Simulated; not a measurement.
Program: an electronic-structure code.

Input file:

```yaml
crystal:
  lattice:
    - [6.36, 0.0, 0.0]
    - [-3.18, 5.507922, 0.0]
    - [0.0, 0.0, 14.15]
  atoms:
    - { symbol: W, position: [-0.01560691, -0.02312375, 0.17585618] }
    - { symbol: S, position: [0.34566045, 0.15628485, 0.28737551] }
    - { symbol: S, position: [0.32821676, 0.17895349, 0.06336983] }
    - { symbol: W, position: [0.02593261, 0.51305009, 0.17125761] }
    - { symbol: S, position: [0.31594607, 0.64231988, 0.2780237] }
    - { symbol: S, position: [0.35417533, 0.67464415, 0.07408634] }
    - { symbol: W, position: [0.50618669, -0.00544074, 0.17961267] }
    - { symbol: S, position: [0.85039795, 0.1653443, 0.29563345] }
    - { symbol: S, position: [0.84079373, 0.17603334, 0.06520457] }
    - { symbol: W, position: [0.49446653, 0.47260205, 0.18050379] }
    - { symbol: S, position: [0.83100454, 0.65401321, 0.28081882] }
    - { symbol: S, position: [0.80466104, 0.67185213, 0.06120346] }
    - { symbol: H, position: [-0.64529017, -0.00356501, 0.55998159], spin: 1.0 }
magnetization:
  spin_polarized: true
basis:
  ecutwfc: 420.0
kpoints:
  mp_grid: { grid: [2, 2, 1] }
hamiltonian:
  xc: pbesol
  pseudopotentials: { kind: paw, paw: { folder: soft_1 } }
scf:
  occupations: { method: fermi_dirac, width: 0.02 }
  lower_state_search: "off"
  max_iter: 56
md:
  timestep: 0.5
  n_steps: 25
  ensemble: nvt_langevin
  temperature: 2400.0
  initial_velocities: maxwell_boltzmann
  seed: 383082
  friction: 0.01
  masses: [{ species: W, mass: 0.0 }]
```

Command:

```bash
$ dft run input.yaml --threads 2 --pin off --max-ram 5120MiB --backend cpu --events-out ev --progress --plain --runs-dir out
```

Problem. Does this input run?

Solution. The input was rejected before any iteration.

```
Error: invalid value for `md.masses[].mass`: must be finite and > 0; got 0 u
```

The PBEsol dynamics run behind this (13 atoms in its input) lasted 0.03 s of wall time on 2 threads of Intel Xeon Platinum 8259CL (Skylake/Cascade Lake). The host was shared, so the time is rough. The program was a development build.
